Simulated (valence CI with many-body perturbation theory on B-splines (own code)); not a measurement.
**Cf64+: electric-dipole lines**

Computed by valence CI with perturbative core correlation (CI+MBPT): six valence electrons over a frozen Dirac-Fock core [Ar] 3d10, a basis of 9 s, 9 p, 8 d, 6 f, 3 g, 1 h functions for each j, with the one-electron correlation potential Σ1, the two-electron term Σ2, the three-electron term Σ3, Breit, model QED; selected CI, second order for the rest, scaled by the run's own slope (own B-spline code, finite nucleus).

No measured spectrum was set against this ion. As an estimate, large intervals hold to a few tenths of a per cent, small ones and those within an open d or f shell to about a per cent. Among the levels kept, up to 680 cm⁻¹ of a level comes from second order outside the variational space, and about a tenth of that is noise between levels of different J, which matters for small intervals.

Lines 151 to 185 of 185 in falling wavelength, among levels below 5808.7 × 10³ cm⁻¹, chosen from the strongest by gf and those to the six lowest levels. Wavelengths and rates use the calculated energies. Electric multipoles are in the length gauge with retardation, E1 and E2 with the static RPA response of the core. Weak lines are less certain than strong ones. Lines between different terms over intervals too small for the method are left out, as are lines whose strength nearly cancels. The highest levels of a list are the least certain.

Levels are named by their leading jj configuration (3d3/2^4 stands for four electrons in 3d with j = 3/2), which in mixed levels can hold well under half, so a name can repeat and another be missing. Letters in brackets count levels of one name in rising energy.

```
λ vac (Å)                               Upper                           Lower   A (s⁻¹)  S (a.u.)
    34.53      (4s^2 4p1/2^2 4p3/2 4d5/2) J=1      (4s^2 4p1/2^2 4p3/2^2) J=2  1.31e+11  7.98e-03
    34.30      (4s^2 4p1/2^2 4p3/2 4f5/2) J=3  (4s^2 4p1/2^2 4p3/2 4d3/2) J=3  5.76e+10  8.03e-03
    33.83      (4s^2 4p1/2^2 4p3/2 4f5/2) J=2  (4s^2 4p1/2^2 4p3/2 4d3/2) J=3  4.20e+10  4.01e-03
    33.80      (4s^2 4p1/2^2 4p3/2 4f5/2) J=2  (4s^2 4p1/2^2 4p3/2 4d3/2) J=1  7.69e+11  7.33e-02
    33.72      (4s^2 4p1/2^2 4p3/2 4f5/2) J=3  (4s^2 4p1/2^2 4p3/2 4d3/2) J=2  1.07e+12  1.42e-01
    33.56      (4s^2 4p1/2^2 4p3/2 4f5/2) J=1  (4s^2 4p1/2^2 4p3/2 4d3/2) J=1  3.73e+11  2.09e-02
    33.44      (4s^2 4p1/2^2 4p3/2 4f5/2) J=1  (4s^2 4p1/2^2 4p3/2 4d3/2) J=0  4.22e+11  2.34e-02
    33.26      (4s^2 4p1/2^2 4p3/2 4f5/2) J=2  (4s^2 4p1/2^2 4p3/2 4d3/2) J=2  1.49e+11  1.35e-02
    33.17      (4s^2 4p1/2^2 4p3/2 4f5/2) J=4  (4s^2 4p1/2^2 4p3/2 4d3/2) J=3  1.67e+12  2.72e-01
    33.04      (4s^2 4p1/2^2 4p3/2 4f5/2) J=1  (4s^2 4p1/2^2 4p3/2 4d3/2) J=2  4.90e+10  2.61e-03
    31.58      (4s^2 4p1/2^2 4p3/2 4f7/2) J=3  (4s^2 4p1/2^2 4p3/2 4d3/2) J=3  5.55e+09  6.04e-04
    31.48      (4s^2 4p1/2^2 4p3/2 4f7/2) J=4  (4s^2 4p1/2^2 4p3/2 4d3/2) J=3  2.72e+11  3.76e-02
    31.08      (4s^2 4p1/2^2 4p3/2 4f7/2) J=3  (4s^2 4p1/2^2 4p3/2 4d3/2) J=2  7.17e+09  7.44e-04
    30.71      (4s^2 4p1/2^2 4p3/2 4f7/2) J=2  (4s^2 4p1/2^2 4p3/2 4d3/2) J=3  6.55e+09  4.68e-04
    30.68      (4s^2 4p1/2^2 4p3/2 4f7/2) J=2  (4s^2 4p1/2^2 4p3/2 4d3/2) J=1  5.45e+09  3.89e-04
    30.24      (4s^2 4p1/2^2 4p3/2 4f7/2) J=2  (4s^2 4p1/2^2 4p3/2 4d3/2) J=2  1.40e+09  9.56e-05
    28.11          (4s^2 4p1/2^2 4d5/2^2) J=4  (4s^2 4p1/2^2 4p3/2 4d3/2) J=3  1.13e+10  1.11e-03
    27.95          (4s^2 4p1/2^2 4d5/2^2) J=2  (4s^2 4p1/2^2 4p3/2 4d3/2) J=3  7.35e+08  3.96e-05
    27.93          (4s^2 4p1/2^2 4d5/2^2) J=2  (4s^2 4p1/2^2 4p3/2 4d3/2) J=1  2.78e+06  1.50e-07
    27.56          (4s^2 4p1/2^2 4d5/2^2) J=2  (4s^2 4p1/2^2 4p3/2 4d3/2) J=2  8.00e+08  4.14e-05
    27.20          (4s^2 4p1/2^2 4d5/2^2) J=0  (4s^2 4p1/2^2 4p3/2 4d3/2) J=1  4.17e+08  4.14e-06
    20.46            (4s 4p1/2^2 4p3/2^3) J=2      (4s^2 4p1/2^2 4p3/2^2) J=2  3.35e+12  7.07e-02
    20.28            (4s 4p1/2^2 4p3/2^3) J=1      (4s^2 4p1/2^2 4p3/2^2) J=0  1.96e+12  2.42e-02
    19.85            (4s 4p1/2^2 4p3/2^3) J=1      (4s^2 4p1/2^2 4p3/2^2) J=2  4.35e+12  5.03e-02
    18.94  (4s^2 4p1/2 4p3/2^2 4d3/2) J=1 [a]      (4s^2 4p1/2^2 4p3/2^2) J=0  1.77e+11  1.78e-03
    18.57  (4s^2 4p1/2 4p3/2^2 4d3/2) J=2 [a]      (4s^2 4p1/2^2 4p3/2^2) J=2  8.44e+09  1.33e-04
    18.56  (4s^2 4p1/2 4p3/2^2 4d3/2) J=1 [a]      (4s^2 4p1/2^2 4p3/2^2) J=2  3.77e+11  3.57e-03
    18.41  (4s^2 4p1/2 4p3/2^2 4d3/2) J=3 [a]      (4s^2 4p1/2^2 4p3/2^2) J=2  1.47e+11  3.17e-03
    18.03  (4s^2 4p1/2 4p3/2^2 4d3/2) J=2 [b]      (4s^2 4p1/2^2 4p3/2^2) J=2  5.82e+11  8.42e-03
    17.92  (4s^2 4p1/2 4p3/2^2 4d3/2) J=1 [b]      (4s^2 4p1/2^2 4p3/2^2) J=0  1.31e+11  1.12e-03
    17.72  (4s^2 4p1/2 4p3/2^2 4d3/2) J=3 [b]      (4s^2 4p1/2^2 4p3/2^2) J=2  1.13e+13  2.17e-01
    17.67  (4s^2 4p1/2 4p3/2^2 4d3/2) J=1 [c]      (4s^2 4p1/2^2 4p3/2^2) J=0  1.34e+13  1.09e-01
    17.65  (4s^2 4p1/2 4p3/2^2 4d3/2) J=2 [c]      (4s^2 4p1/2^2 4p3/2^2) J=2  1.36e+13  1.84e-01
    17.59  (4s^2 4p1/2 4p3/2^2 4d3/2) J=1 [b]      (4s^2 4p1/2^2 4p3/2^2) J=2  1.62e+13  1.30e-01
    17.34  (4s^2 4p1/2 4p3/2^2 4d3/2) J=1 [c]      (4s^2 4p1/2^2 4p3/2^2) J=2  3.92e+11  3.02e-03
```

The calculation behind this took 12 min of wall time on one thread of Intel Xeon at 2.3 GHz. The host was shared, so the time is rough.
